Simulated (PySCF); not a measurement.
Species: C4H8FSSi2 (doublet state).
Z-matrix (Å and degrees, GFN2-xTB geometry), rows numbered from 1:
```
C 
C   1  1.3197
C   2  1.5078  1  129.17
C   3  1.5381  2  101.59  1   177.63
S   4  1.8089  3  114.68  2   127.35
Si  5  2.1443  4  100.85  3   -76.42
Si  2  1.8993  1  138.08  3  -179.48
F   7  1.6418  2  108.13  1   -74.38
H   1  1.0804  2  121.99  3    -2.03
H   1  1.0768  2  121.80  3   178.83
H   3  1.0917  2  111.80  1   -62.93
H   3  1.0905  2  111.58  1    58.54
H   4  1.0896  3  112.57  2  -112.60
H   6  1.4561  5  102.13  4   168.26
H   6  1.4594  5  109.18  4    49.61
H   6  1.4589  5  107.40  4   -71.47
```

The hyperfine couplings belong to this conformer and change with its torsions.

The species is `[Si]1(F)[C@@H](S[SiH3])CC1=C` [radical].

The calculation used UKS B3LYP, pcH-1 on C F H S Si, non-relativistic, mean-field spin-orbit, GIAO in PySCF 2.14.0. One conformer (not necessarily the lowest) at the GFN2-xTB geometry, without solvent, vibrations or thermal averaging. A GFN2-xTB geometry isn't a minimum of the functional, and hyperfine couplings can be far from their values at a DFT geometry, by a factor of two or more for some ions and for spin on atoms past the first row. No stability test was run, so a lower SCF solution isn't excluded.

(1) Match the computed a_iso(13C) values +34.6, +32.4, +30.2, -2.9 MHz with the sites C1; C2; C3; C4.

(2) Match the computed a_iso(29Si) values -518.8, -2.3 MHz with the sites Si6; Si7.

## Answers

(1) 
| site | a_iso (MHz) | ρ(0) (bohr⁻³) | position | distance from Si7 (Å) | spin population | largest \|T\| (MHz) |
| --- | --- | --- | --- | --- | --- | --- |
| C1 | -2.9 | -0.0026 | 2 bonds from Si7 | 3.01 | +0.03 | 5.4 |
| C2 | +32.4 | +0.0288 | 1 bond from Si7 | 1.90 | +0.06 | 24.2 |
| C3 | +30.2 | +0.0268 | 2 bonds from Si7 | 2.48 | +0.02 | 6.8 |
| C4 | +34.6 | +0.0307 | 1 bond from Si7 | 1.95 | +0.11 | 26.7 |

(2) 
| site | a_iso (MHz) | ρ(0) (bohr⁻³) | position | distance from Si7 (Å) | spin population | largest \|T\| (MHz) |
| --- | --- | --- | --- | --- | --- | --- |
| Si6 | -2.3 | +0.0026 | 3 bonds from Si7 | 3.39 | +0.01 | 3.1 |
| Si7 | -518.8 | +0.5846 | largest spin population | 0.00 | +0.69 | 145.0 |

ρ(0) is the spin density at the nucleus and T the dipolar tensor; a_iso includes a spin–orbit part; entries for several nuclei are means. Largest spin populations (Mulliken): Si7 (+0.69), C4 (+0.11) and C2 (+0.06). No atom but Si7 exceeds +0.15. The angles at Si7 add up to 291.1°, so it is pyramidal.

Nuclei that the bonding pattern makes equivalent are averaged, as if the motion that swaps them (rotation, inversion, ring flip) were fast. The three 1H nuclei of mean +10.8 MHz run from -1.1 to 26.9 MHz in the frozen geometry.

The PySCF run behind this (16 atoms in its input) needed 3.8 min of wall time on one thread of Arm Neoverse N1, with a peak memory of 1.1 GiB. The host was shared with other jobs, which can slow a run.
